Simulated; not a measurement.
All-electron atom: Np73+ in [Ar] 3d2. Calculated with a radial shooting solver on a logarithmic mesh with Libxc functionals: scalar-relativistic Kohn-Sham, LB94 model potential, spin-polarised, spherical densities, finite nucleus; open shells are filled with parallel spins first (spin-orbit coupling, left out, can overturn this in heavy ions); Fermi nuclear charge, rms radius 5.7436 fm.

Normalised radial functions P(r) = r R(r), r in bohr:

r           3d up  3d down    4s up
0.0005383  0.0000   0.0000   0.2531
0.0006069  0.0000   0.0000   0.2746
0.0006788  0.0000   0.0000   0.2960
0.0007654  0.0001   0.0001   0.3203
0.0008561  0.0001   0.0001   0.3443
0.0009653  0.0001   0.0001   0.3714
0.00108    0.0002   0.0002   0.3980
0.001217   0.0002   0.0002   0.4277
0.001362   0.0003   0.0003   0.4565
0.001535   0.0004   0.0004   0.4883
0.001717   0.0005   0.0005   0.5186
0.001936   0.0007   0.0007   0.5513
0.002165   0.0010   0.0010   0.5817
0.002442   0.0013   0.0013   0.6134
0.002753   0.0018   0.0018   0.6436
0.003079   0.0024   0.0024   0.6695
0.003472   0.0033   0.0033   0.6937
0.003883   0.0044   0.0044   0.7119
0.004378   0.0061   0.0061   0.7250
0.004897   0.0082   0.0082   0.7299
0.005521   0.0111   0.0112   0.7252
0.006176   0.0149   0.0149   0.7096
0.006963   0.0203   0.0204   0.6788
0.007788   0.0271   0.0272   0.6347
0.008781   0.0369   0.0369   0.5689
0.009822   0.0489   0.0490   0.4883
0.01107    0.0661   0.0662   0.3801
0.01249    0.0890   0.0891   0.2486
0.01397    0.1169   0.1171   0.1054
0.01575    0.1559   0.1562  -0.0677
0.01761    0.2029   0.2033  -0.2437
0.01986    0.2674   0.2678  -0.4408
0.02221    0.3436   0.3442  -0.6238
0.02504    0.4458   0.4466  -0.8058
0.02801    0.5637   0.5646  -0.9483
0.03158    0.7172   0.7183  -1.0534
0.03533    0.8882   0.8896  -1.0895
0.03983    1.1023   1.1040  -1.0437
0.04491    1.3472   1.3491  -0.8960
0.05023    1.5995   1.6016  -0.6604
0.05664    1.8868   1.8890  -0.3091
0.06335    2.1586   2.1607   0.0910
0.07142    2.4354   2.4372   0.5571
0.07989    2.6601   2.6611   0.9744
0.09007    2.8398   2.8397   1.3318
0.1007     2.9286   2.9274   1.5139
0.1136     2.9195   2.9175   1.4832
0.1271     2.8035   2.8014   1.2111
0.1433     2.5656   2.5640   0.6665
0.1602     2.2528   2.2519  -0.0221
0.1807     1.8513   1.8514  -0.8415
0.2037     1.4237   1.4246  -1.5972
0.2278     1.0415   1.0429  -2.1137
0.2569     0.6868   0.6883  -2.3674
0.2873     0.4275   0.4288  -2.3027
0.324      0.2321   0.2331  -1.9677
0.3624     0.1178   0.1184  -1.5130
0.4086     0.0500   0.0503  -1.0051
0.457      0.0196   0.0198  -0.6051
0.5152     0.0061   0.0062  -0.3038
0.5763     0.0017   0.0018  -0.1378
0.6498     0.0004   0.0004  -0.0496
0.7268     0.0001   0.0001  -0.0160
0.8195     0.0000   0.0000  -0.0038

3d up: eigenvalue -9125.7 eV, 0 radial nodes, <r> = 0.126 bohr, 90 % of the charge inside 0.192 bohr. 3d down (empty): eigenvalue -9108.3 eV, 0 radial nodes, <r> = 0.126 bohr, 90 % of the charge inside 0.192 bohr. 4s up (empty): eigenvalue -5758.9 eV, 3 radial nodes at r = 0.0150, 0.0618, 0.160 bohr, <r> = 0.263 bohr, 90 % of the charge inside 0.372 bohr.

Timing: the calculation behind this took 0.29 s of wall time on one thread (processor not recorded).
